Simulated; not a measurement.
Polarisability of neutral protactinium, [Rn] 5f2 6d1 7s2, at imaginary frequency. All-electron calculation, scalar-relativistic Kohn-Sham, LB94 model potential, spin-unpolarised, spherical densities, finite nucleus; Fermi nuclear charge, rms radius 5.6995 fm. Program: a radial shooting solver on a logarithmic mesh with Libxc functionals. Response by self-consistent Sternheimer equations with the Hartree and adiabatic LDA kernel, the relativistic mass of each level held fixed and spin-orbit coupling left out.

w (hartree)  alpha1(iw) (bohr^3)
0.00266                    122.2
0.0143                     121.1
0.0360                     115.4
0.0697                     101.1
0.118                      78.64
0.186                      54.72
0.280                      35.65
0.413                      22.79
0.605                      14.56
0.892                      9.166
1.35                       5.471
2.12                       2.973
3.59                       1.404
6.94                      0.5127
17.5                      0.1144

Static values: alpha1 = 122.3 bohr^3 (18.12 angstrom^3; uncoupled 232.2). C6 = 1955, triple-dipole C9 = 166600 atomic units. One-pole (London) frequency 4 C6 / (3 alpha1^2) = 0.174 hartree, against 0.212 for minus the highest occupied eigenvalue. Recommended static value: 154 bohr^3 (Schwerdtfeger and Nagle, 2023 table).

Beside tabulated values, note that spin-unpolarised runs miss the spin-polarisation part of the exchange energy of open shells.

Timing: the run behind this needed 3 s of wall time on one thread (processor not recorded).
